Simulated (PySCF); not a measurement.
C₄H₄S, triplet, at a GFN2-xTB geometry (a higher spin typed on purpose: for a closed-shell molecule this is an excited state).

Here is a job for PySCF.
```python
from pyscf import gto, scf, dft

mol = gto.M(
    atom='''
C     0.350925   -1.447307    0.170024
C    -0.956479   -1.133105    0.219030
C    -1.198458    0.284676    0.045372
S     0.282462    1.203636   -0.181475
C     1.196972   -0.291006   -0.044417
H     0.774670   -2.429034    0.272395
H    -1.771151   -1.817209    0.367821
H    -2.144377    0.783945    0.044280
H     2.263712   -0.275429   -0.120950
''',
    basis='sto-3g',
    charge=0,
    spin=2,
    verbose=4,
)

mf = dft.UKS(mol)
mf.xc = 'b3lyp'
mf.grids.atom_grid = (99, 590)
mf.grids.prune = None
mf.kernel()
```

Q: What is the computed Mulliken (on the basis functions themselves) charges in atom order (B3LYP/STO-3G in PySCF)?

A: C1 -0.10, C2 -0.10, C3 -0.17, S4 0.21, C5 -0.17, H6 0.08, H7 0.08, H8 0.08, H9 0.08

Q: Estimate the total energy that B3LYP/STO-3G returns for this input.

A: -546.583793 Ha

Q: Give the HOMO energy at the level B3LYP/STO-3G.

A: -0.37 eV

Q: Predict the nuclear repulsion energy from B3LYP/STO-3G.

A: 198.8076 Eh

Q: Predict the <S^2> from B3LYP/STO-3G.

A: 2.005

Q: Give the number of basis functions at the level B3LYP/STO-3G.

A: 33

These values belong to the state on which the SCF converged, which isn't shown to be the lowest.
